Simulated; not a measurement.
`NB1OCO1` at its PBE0-D4/def2-TZVP geometry, where that method's forces vanish. The species carries charge 0 and has multiplicity 1.

```xyz
9

N     1.7447    0.2162   -0.2378
B     0.3766    0.0467   -0.0513
O    -0.7148    0.5450   -0.7625
C    -1.4711   -0.1823    0.2005
O    -0.3361   -0.6753    0.9057
H     2.4266   -0.2098    0.3621
H     2.1214    0.7735   -0.9821
H    -2.0908    0.4723    0.8201
H    -2.0565   -0.9864   -0.2547
```

(1) What forces (eV/Å) does B3LYP-D4/def2-TZVPP give on these atoms in the Gaussian-basis code of the program? (Estimate.)

## Answers

(1) Computed: 
```
N1   0.063  0.008 -0.009
B2   0.262  0.033 -0.036
O3   0.076  0.167 -0.225
C4  -0.663 -0.082  0.091
O5   0.170 -0.137  0.191
H6   0.023  0.001 -0.001
H7   0.022  0.004 -0.005
H8   0.025 -0.051 -0.043
H9   0.022  0.057  0.037
```

B3LYP here is the variant with VWN-RPA as its local correlation; programs differ in this.

Wall times of runs on this molecule (9 atoms): PBE0-D4/def2-TZVPP single point, 2.6 s; PBE0-D4/def2-TZVP vibrational analysis, 1.8 min. They ran on 2 threads of Arm Neoverse V2. The hosts were shared, and the program was a development build.
